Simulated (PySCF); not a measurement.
Ligands exchanged one at a time, C OCH3-SiH3. Gas-phase values, no solvent. One relaxed conformer stands for each flexible species; it need not be the lowest. Strings in code marks are SMILES. All members: neutral, multiplicity 1. Level: PBE0-D4/def2-TZVP // PBE0-D4/def2-SVP (PySCF). Delta-SCF ions had no search for a lower state.  The removal energy is E(N − 1 electrons) − E(N electrons) at the parent's geometry; ε(HOMO) is measured against the vacuum level.

```json
[
 {"species": "`COC([SiH3])([SiH3])[SiH3]` (C–O–C–Si torsion 64°)", "−ε(HOMO) (eV)": "7.21", "vertical ionisation energy (Delta-SCF) (eV)": "8.97"},
 {"species": "`COC([SiH3])(OC)OC`", "−ε(HOMO) (eV)": "7.28", "vertical ionisation energy (Delta-SCF) (eV)": "9.11"},
 {"species": "`COC([SiH3])([SiH3])OC` (C–O–C–Si torsion -170°, Si–C–O–C torsion -51°)", "−ε(HOMO) (eV)": "7.29", "vertical ionisation energy (Delta-SCF) (eV)": "9.06"},
 {"species": "`COC(OC)(OC)OC`", "−ε(HOMO) (eV)": "7.96", "vertical ionisation energy (Delta-SCF) (eV)": "9.82"},
 {"species": "`[SiH3]C([SiH3])([SiH3])[SiH3]`", "−ε(HOMO) (eV)": "8.82", "vertical ionisation energy (Delta-SCF) (eV)": "withheld"}
]
```

Question: Fit vertical ionisation energy (Delta-SCF) = a + b·x to the 4 complete rows by least squares, with x = −ε(HOMO) in eV. Give a, b and the rms residual, and predict the withheld value.

Answer: Means of the 4 rows: x̄ = 7.435, ȳ = 9.24 eV. Σ(x − x̄)² = 0.3713 and Σ(x − x̄)(y − ȳ) = 0.4115, so b = 1.108 and a = ȳ − b·x̄ = 1.002 eV. The rms residual is 0.025 eV. At x = 8.82 the line gives 10.77 eV, outside the range of the fitted rows. The run for `[SiH3]C([SiH3])([SiH3])[SiH3]` gave 10.45 eV, so the line is off by 0.32 eV, more than twice the rms residual.

Codes: PySCF.
